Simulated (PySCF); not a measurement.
Isomers of C8H12NP, mass 153.071 u with the commonest isotopes. Theory: PBE0/pcSseg-1 in PySCF (dipole) on a GFN2-xTB geometry, gas phase. One conformer each, none proved a minimum here; rigid rotors.

Task: Order these by dipole moment, smallest first.
A. `[CH3:1][C:2]#[C:3][P:4]([CH2:5][CH3:6])[CH2:7][CH2:8][C:9]#[N:10]` with C3–P4–C5–C6 -73°, C3–P4–C7–C8 71°, P4–C7–C8–C9 -179°
B. `CC(C)(C)c1ccpcn1`
C. `[CH3:1][CH2:2][P:3]([CH3:4])[c:5]1[cH:6][cH:7][cH:8][n:9][cH:10]1` with C1–C2–P3–C4 172°, C2–P3–C5–C6 -129°
D. `[CH3:1][N:2]([CH3:3])[PH:4][c:5]1[cH:6][cH:7][cH:8][cH:9][cH:10]1` with C1–N2–P4–C5 -156°, N2–P4–C5–C6 45°
E. `[CH3:1][c:2]1[cH:3][p:4][c:5]([CH:6]([CH3:7])[CH3:8])[cH:9][n:10]1` with P4–C5–C6–C7 64°

Result: E (0.74 D), C (0.98 D), D (1.41 D), B (1.93 D), A (4.38 D).

Task: Order these by rotational constant B, smallest first.
A. `CC(C)(C)c1ccpcn1`
B. `[CH3:1][CH2:2][P:3]([CH3:4])[c:5]1[cH:6][cH:7][cH:8][n:9][cH:10]1` with C1–C2–P3–C4 172°, C2–P3–C5–C6 -129°
C. `[CH3:1][N:2]([CH3:3])[PH:4][c:5]1[cH:6][cH:7][cH:8][cH:9][cH:10]1` with C1–N2–P4–C5 -156°, N2–P4–C5–C6 45°
D. `[CH3:1][C:2]#[C:3][P:4]([CH2:5][CH3:6])[CH2:7][CH2:8][C:9]#[N:10]` with C3–P4–C5–C6 -73°, C3–P4–C7–C8 71°, P4–C7–C8–C9 -179°
E. `[CH3:1][c:2]1[cH:3][p:4][c:5]([CH:6]([CH3:7])[CH3:8])[cH:9][n:10]1` with P4–C5–C6–C7 64°

Result: D (638.0 MHz), C (678.0 MHz), E (716.4 MHz), A (743.6 MHz), B (770.9 MHz).

Task: Order these by out-of-plane moment Σ m c² = (Ia + Ib − Ic)/2, largest first.
A. `[CH3:1][N:2]([CH3:3])[PH:4][c:5]1[cH:6][cH:7][cH:8][cH:9][cH:10]1` with C1–N2–P4–C5 -156°, N2–P4–C5–C6 45°
B. `[CH3:1][CH2:2][P:3]([CH3:4])[c:5]1[cH:6][cH:7][cH:8][n:9][cH:10]1` with C1–C2–P3–C4 172°, C2–P3–C5–C6 -129°
C. `CC(C)(C)c1ccpcn1`
D. `[CH3:1][C:2]#[C:3][P:4]([CH2:5][CH3:6])[CH2:7][CH2:8][C:9]#[N:10]` with C3–P4–C5–C6 -73°, C3–P4–C7–C8 71°, P4–C7–C8–C9 -179°

Result: B (108.05 u·Å²), A (59.73 u·Å²), C (55.43 u·Å²), D (43.00 u·Å²).

```
          SMILES  point group  Ia (u·Å²)  Ib (u·Å²)  Ic (u·Å²)      κ  μa (D)  μb (D)  μc (D)
  CC#CP(CC)CCC#N           C1     394.54     792.18    1100.73  -0.56    4.32    0.74    0.17
CC(C)(C)c1ccpcn1           Cs     203.23     679.63     772.01  -0.90    1.10    1.59    0.00
Cc1cpc(C(C)C)cn1      near Cs     195.64     705.47     790.79  -0.92    0.56    0.49    0.00
Cc1cnc(C(C)C)pc1            –     221.26     678.63     788.94  -0.87    1.78    0.34    0.06
  CCP(C)c1cccnc1           C1     267.45     655.56     706.92  -0.90    0.59    0.12    0.77
  CN(C)Pc1ccccc1           C1     192.10     745.44     818.06  -0.94    0.36    0.72    1.16
```

Timing: 6 timed runs behind this (PBE0/pcSseg-1 NMR shielding; inputs of 22 atoms) took 50 s to 3.5 min of wall time each (median 68 s), on one thread of Arm Neoverse V1 or Intel Xeon Platinum 8375C (where recorded). Some hosts were shared with other jobs, which can slow a run.
